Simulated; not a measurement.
A set of 12 reactions (ligand exchange), with CCSD(T)/CBS values in kJ/mol:

```tsv
reaction	ΔE
`C[Si](F)([SiH3])Cl` + H–F → `F[Si](F)([SiH3])Cl` + CH₄	-142.5
`C[N]=[W]([CH3])(=[N]C)[O]C` + NH₃ → `C[N]=[W]([NH2])(=[N]C)[O]C` + CH₄	-72.9
`[SiH3]N([SiH3])BCl` + HBr → `ClBBr` + `[SiH3]N[SiH3]`	46.0
`[CH3][V](=[O])([OH])[Cl]` + H–F → `[CH3][V](=[O])([OH])[F]` + HCl	2.0
`N=C([SiH3])CS` + `OPS` → `OP([SiH3])S` + `N=CCS`	-18.4
`CC[SiH2]CO` + PH₃ → `CC[SiH2]P` + CH₃OH	-41.5
`CC[CH2][AlH2]` + `O[SiH](O)Br` → `O[SiH](Br)[O][AlH2]` + `CCC`	-183.1
`N[SiH2][GeH2][Cl]` + HCl → `Cl[SiH2][GeH2][Cl]` + NH₃	-47.8
`[SiH3][O][GaH][SiH3]` + `CS[SiH2]O` → `CS[SiH2]O[SiH3]` + `[SiH3][O][GaH2]`	-81.8
`[SiH3]OB(S)S` + `N=C(F)F` → `FC(F)=N[SiH3]` + `OB(S)S`	40.5
`CB[SiH2]OC` + `CCO` → `CCO[SiH2]OC` + `BC`	-138.4
`C[CH2][Ge]([F])([F])[F]` + CH₃NH₂ → `C[NH][Ge]([F])([F])[F]` + `CC`	-15.0
```

Gas-phase electronic energies from the program, PBE0-D4/def2-TZVP geometries. CBS: MP2 limit from def2 TZ/QZ plus the TZ coupled-cluster correction, frozen cores. This one scheme is used for every species. Functionals use def2-TZVPP. B3LYP here is the variant with VWN-RPA as its local correlation; programs differ in this. Elements past krypton have def2 core potentials. For Br, Ga, Ge, V, W outer-core shells are correlated without core-valence functions, which leaves a few kJ/mol of doubt a bond. Scalar relativity is left out up to krypton. Each species was taken in one conformer, which may not be the lowest.

**Question.** Give the mean, mean absolute and largest difference (level minus CCSD(T)/CBS, kJ/mol) for: PBE-D4, PBE0-D4, B3LYP-D4, ωB97M-V, B3LYP, HF/def2-TZVPP, MP2/def2-TZVPP, SCS-MP2/def2-TZVPP, CCSD/def2-TZVPP, CCSD(T)/def2-TZVPP, MP2/def2-QZVPP, SCS-MP2/def2-QZVPP, MP2/CBS(def2), CCSD/CBS(def2). (Best estimate.)

**Answer.** Computed: 
```json
{"level": "PBE-D4", "mean": "3.1", "mean absolute": "9.2", "largest": "24.4"}
{"level": "PBE0-D4", "mean": "1.6", "mean absolute": "6.2", "largest": "15.2"}
{"level": "B3LYP-D4", "mean": "-2.2", "mean absolute": "3.3", "largest": "-11.6"}
{"level": "ωB97M-V", "mean": "-1.2", "mean absolute": "3.4", "largest": "-12.7"}
{"level": "B3LYP", "mean": "-4.2", "mean absolute": "5.3", "largest": "-16.9"}
{"level": "HF/def2-TZVPP", "mean": "-11.5", "mean absolute": "12.2", "largest": "-27.1"}
{"level": "MP2/def2-TZVPP", "mean": "-0.3", "mean absolute": "4.3", "largest": "21.1"}
{"level": "SCS-MP2/def2-TZVPP", "mean": "-2.3", "mean absolute": "5.2", "largest": "-12.3"}
{"level": "CCSD/def2-TZVPP", "mean": "-1.5", "mean absolute": "3.2", "largest": "-8.3"}
{"level": "CCSD(T)/def2-TZVPP", "mean": "-0.2", "mean absolute": "1.8", "largest": "-4.6"}
{"level": "MP2/def2-QZVPP", "mean": "-0.4", "mean absolute": "4.6", "largest": "23.1"}
{"level": "SCS-MP2/def2-QZVPP", "mean": "-2.5", "mean absolute": "5.1", "largest": "-13.2"}
{"level": "MP2/CBS(def2)", "mean": "-0.1", "mean absolute": "4.7", "largest": "24.9"}
{"level": "CCSD/CBS(def2)", "mean": "-1.3", "mean absolute": "1.7", "largest": "-4.4"}
```

The largest T1 diagnostic in the set is 0.031, for `[CH3][V](=[O])([OH])[Cl]` (customary mark 0.02).

CCSD(T)/CBS is a level of theory with its own doubt, and the functionals carry their triple-zeta basis error, so these figures describe this set and don't rank the functionals.

Wall-clock times of runs on species here (2 to 20 atoms): PBE-D4/def2-TZVPP single point (44 runs), 0.2 to 13 s each on 2 to 5 threads, plus one NVIDIA H100 GPU for 3 of the runs; B3LYP-D4/def2-TZVPP single point (44 runs), 0.25 to 11 s each on 2 to 5 threads, plus one NVIDIA H100 GPU for 3 of the runs; B97M-V/def2-TZVPP single point (39 runs), 0.45 to 15 s each on 2 to 5 threads, plus one NVIDIA H100 GPU for 3 of the runs; wB97M-V/def2-TZVPP single point (44 runs), 0.55 to 20 s each on 2 to 5 threads, plus one NVIDIA H100 GPU for 3 of the runs; PBE0-D4/def2-TZVP relaxation (44 runs), 0.65 s to 3.6 min each on 2 to 5 threads, plus one NVIDIA H100 GPU for 4 of the runs; PBE0-D4/def2-TZVP vibrational analysis (37 runs), 1.2 s to 4.5 min each on 2 to 4 threads, plus one NVIDIA H100 GPU for one of the runs. They ran on various AMD EPYC, Arm Neoverse and Intel Xeon processors (where recorded). Some hosts and some GPUs were shared, and the program was a development build.
